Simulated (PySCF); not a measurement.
Consider `Oc1ccccc1F` (C6H5FO). Numbering: `[OH:1][c:2]1[cH:3][cH:4][cH:5][cH:6][c:7]1[F:8]` These are map numbers, not IUPAC locants.

Level of theory: ωB97X-D3(BJ)/ma-def2-TZVP single points in PySCF, grid level 2; every species was optimised with PBE0-D3(BJ)/def2-SVP. The prefix ma- adds one diffuse s and one diffuse p function on all atoms but H. ωB97X-D3(BJ) is ωB97X-V with D3(BJ) in place of VV10. Zero-point and thermal terms (298.15 K, 1 bar) come from unscaled PBE0-D3(BJ)/def2-SVP harmonic frequencies, with soft modes damped to free rotors in the entropy.

(1) What are the vertical and the adiabatic ionisation energy for forming the radical cation?

(2) Where does the unpaired spin of the relaxed radical cation sit?

(3) What oxidation potential follows in dichloromethane (IEF-PCM), given that Fc+/Fc comes at 4.70 V absolute with this functional and basis?

(4) How far is −ε(HOMO) from the vertical value by ΔSCF?

Results:

(1) 8.68 eV vertical and 8.47 eV adiabatic, the latter with zero-point energy.

(2) C5 (aromatic carbon) 0.33, C7 (aromatic carbon) 0.26, C2 (aromatic carbon) 0.23, O1 (phenolic oxygen) 0.18 (intrinsic atomic orbital populations).

(3) In the gas phase ΔG of oxidation is 8.451 eV, and solvation is -25.5 kJ/mol for the parent and -218.6 kJ/mol for the product, so the absolute potential is 6.45 V, or 1.75 V against Fc+/Fc. Fc+/Fc in dichloromethane, 4.70 V, is ωB97X-D3(BJ)/ma-def2-TZVP on PBE0-D3(BJ)/def2-SVP structures with GFN2-xTB thermal terms. Benchmark calculations put it near 5.0 V in acetonitrile and DMSO, so it is about 0.3 V low, and the value against it can read up to that much too high. The solvent is electrostatics only, on gas-phase structures; the absolute scale refers to an electron at rest in vacuum.

(4) −ε(HOMO) = 8.85 eV, which is 0.17 eV above the ΔSCF value.

Cost: the PySCF run behind this (13 atoms in its input) took 31 min of wall time on one thread of Arm Neoverse V1, with a peak memory of 1.6 GiB. The host was shared with other jobs, which can slow a run.
